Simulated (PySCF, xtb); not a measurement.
CH₄OSe₂, SMILES CO[Se][SeH]. One conformer was computed; it need not be the lowest.

Harmonic wavenumbers (cm⁻¹) from GFN2-xTB (xtb) at its own minimum, in rising order: 70, 140, 203, 255, 262, 293, 502, 652, 1022, 1130, 1134, 1403, 1463, 1474, 1900, 2910, 2944, 2994.

What does PBE-D3(BJ)/def2-SVP (PySCF 2.14.0) give at its own minimum? (An estimate is asked for; the answer gives what the named calculation found.)

83, 147, 224, 274, 298, 360, 552, 696, 1029, 1123, 1135, 1388, 1394, 1425, 2281, 2914, 2992, 3046. Paired by order, the mean absolute difference is 50 cm⁻¹ and the zero-point energies are 29.7 and 30.5 kcal/mol.
